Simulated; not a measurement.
Calculated with an electronic-structure code (gas phase, PBE0-D4/def2-TZVP geometries, no zero-point term in ΔE). CCSD(T)/CBS is the MP2 limit (def2-TZVPP, def2-QZVPP) plus CCSD(T) − MP2 in def2-TZVPP, frozen cores. This one scheme is used for every species. Functionals use def2-TZVPP. For Br outer-core shells are correlated without core-valence functions, which leaves a few kJ/mol of doubt a bond. Scalar relativity is left out up to krypton. Each species was taken in one conformer, which may not be the lowest.

`BCCBr` + `[SiH3]Br` → `BrC[SiH2]Br` + `BC`  (formal exchange of groups at a C–C bond)

**Question.** Is it downhill or uphill in electronic energy at CCSD(T)/CBS, and by how much? (An estimate is asked.)

**Answer.** The calculation gave: Downhill: ΔE = -0.43 eV.

**Question.** What do these levels give: PBE-D4, PBE0-D4, ωB97M-V, B2PLYP, PBE, PBE0, HF/def2-TZVPP, MP2/def2-TZVPP, SCS-MP2/def2-TZVPP, CCSD/def2-TZVPP, HF/def2-QZVPP, CCSD/CBS(def2)? (Estimate.)

**Answer.** The calculation gave: PBE-D4 -0.45, PBE0-D4 -0.44, ωB97M-V -0.44, B2PLYP -0.43, PBE -0.45, PBE0 -0.43, HF/def2-TZVPP -0.35, MP2/def2-TZVPP -0.44, SCS-MP2/def2-TZVPP -0.40, CCSD/def2-TZVPP -0.40, HF/def2-QZVPP -0.35, CCSD/CBS(def2) -0.42 eV.

Largest T1 diagnostic among the species: 0.009.

In def2-TZVPP, CCSD(T) changes the Hartree–Fock value by −0.06 eV (the triples alone add −0.01 eV) and MP2 changes it by −0.08 eV.

Wall-clock times of runs on species here (5 to 10 atoms): PBE-D4/def2-TZVPP single point (4 runs), 0.8 to 2.6 s each; CCSD(T)/def2-TZVPP single point (4 runs), 6.5 s to 3.4 min each. They ran on 2 to 4 threads of Arm Neoverse V1 (where recorded). Some hosts were shared with other jobs. The program was a development build.
